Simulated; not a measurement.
`[CH3][GeH]([NH2])[OH]` + `Cl[SiH]1CN1` → `[CH3][GeH]([NH2])[Cl]` + `O[SiH]1CN1`  (redistribution)

Computed with an electronic-structure code on PBE0-D4/def2-TZVP structures; ΔE is electronic, products minus reactants. CBS: MP2 limit from def2 TZ/QZ plus the TZ coupled-cluster correction, frozen cores. For Ge outer-core shells are correlated without core-valence functions, which leaves a few kJ/mol of doubt a bond. Scalar relativity is left out up to krypton. One conformer a species, not always the lowest.

`[CH3][GeH]([NH2])[OH]`:

Z-matrix (Å, degrees):
```
C
Ge 1 1.942
H 1 1.091 2 109.8
H 1 1.092 2 110.9 3 120.0
H 1 1.091 2 109.9 3 -119.5
N 2 1.836 1 107.4 3 169.9
O 2 1.782 1 111.6 3 54.2
H 2 1.541 1 113.5 3 -61.5
H 6 1.010 2 116.2 1 162.3
H 6 1.010 2 115.4 1 32.5
H 7 0.961 2 110.4 1 80.0
```

`Cl[SiH]1CN1`:

Cartesian coordinates in Å:
```
Cl -2.174 0.252 -1.312
Si -0.870 0.220 0.263
C 0.685 -0.707 0.077
N 0.711 0.800 0.114
H -1.624 0.502 1.495
H 1.236 -1.186 0.882
H 0.853 -1.175 -0.893
H 1.185 1.294 -0.625
```

`[CH3][GeH]([NH2])[Cl]`:

```xyz
10

C     1.242   -0.780   -0.253
Ge   -0.588   -0.156   -0.255
N    -0.858    0.955    1.165
Cl   -0.885    0.874   -2.159
H     1.921    0.072   -0.317
H     1.445   -1.331    0.666
H     1.415   -1.428   -1.112
H    -1.670   -1.242   -0.213
H    -1.803    1.301    1.259
H    -0.219    1.736    1.218
```

`O[SiH]1CN1`:

```xyz
9

O    -1.750   -0.678   -0.961
Si   -0.602   -0.479    0.182
C     1.138    0.011   -0.055
N     0.122    1.037    0.386
H    -1.702   -0.098   -1.723
H    -1.001   -1.338    1.310
H     1.600    0.231   -1.015
H     1.870   -0.303    0.691
H     0.324    1.617    1.184
```

```csv
species,MP2/def2-TZVPP energy (Eh)
`[CH3][GeH]([NH2])[OH]`,-2247.65068
`Cl[SiH]1CN1`,-843.83816
`[CH3][GeH]([NH2])[Cl]`,-2631.65019
`O[SiH]1CN1`,-459.86100
```

Q: Work out ΔE.

A: ΔE = (-2631.65019) + (-459.86100) − (-2247.65068) − (-843.83816) = -0.02235 Eh = -58.7 kJ/mol. CCSD(T)/CBS gives -57.9 kJ/mol.

Largest T1 diagnostic among the species: 0.012.

Leaving LDA and LC-ωPBE aside and taking each functional with its dispersion term where it has one, the values, not all of them listed here, spread over 10.9 kJ/mol, from BHLYP-D4 to revPBE-D4. In def2-TZVPP, CCSD(T) changes the Hartree–Fock value by +10.4 kJ/mol (the triples alone add +1.6 kJ/mol) and MP2 changes it by +10.1 kJ/mol. At CCSD(T), def2-SVP lies +7.0 kJ/mol from the extrapolated value and def2-TZVPP −0.5 kJ/mol.

Wall times of runs on species here (8 to 11 atoms): revPBE-D4/def2-TZVPP single point (4 runs), 1.1 to 3 s each; LC-wPBE/def2-TZVPP single point (4 runs), 1.8 to 3.4 s each; PBE0-D4/def2-TZVPP single point (4 runs), 1.9 to 3.6 s each; CCSD(T)/def2-SVP single point (4 runs), 2.4 to 6.5 s each; PBE0-D4/def2-TZVP relaxation (4 runs), 20 s to 1.7 min each; PBE0-D4/def2-TZVP vibrational analysis (4 runs), 95 s to 2.4 min each. They ran on 2 to 4 threads of various Arm Neoverse and Intel Xeon processors. The hosts were shared, and the program was a development build.
